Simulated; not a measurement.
Reaction (formal exchange of groups at a Zn–C bond): `C/C(F)=[CH]\[ZnH]` + `C1=C[SiH2]1` → `[ZnH][C]1=C[SiH2]1` + `C=C(C)F`

Isolated molecules relaxed with PBE0-D4/def2-TZVP; ΔE leaves out vibrations. CBS: MP2 limit from def2 TZ/QZ plus the TZ coupled-cluster correction, frozen cores. DFT in def2-TZVPP. Scalar relativity is left out up to krypton.

| level | ΔE (eV) |
| --- | --- |
| PBE0-D4 | -0.20 |
| ωB97X-V | -0.17 |
| r2SCAN | -0.19 |
| PBE0 | -0.20 |

Task: What does CCSD(T)/CBS give? (Best estimate.)

Result: Computed: -0.20 eV. The listed levels differ from it by 0.00, 0.03, 0.01, 0.00 eV.

Largest T1 diagnostic among the species: 0.015.

CCSD(T)/CBS has its own doubt, a few kJ/mol, so smaller differences from it don't rank the levels.

Wall times of runs on species here: PBE0-D4/def2-TZVP vibrational analysis (2 runs), 27 to 53 s each. They ran on 2 to 4 threads of Arm Neoverse V1 or Intel Xeon at 2.7 GHz. Shared hosts; development build.
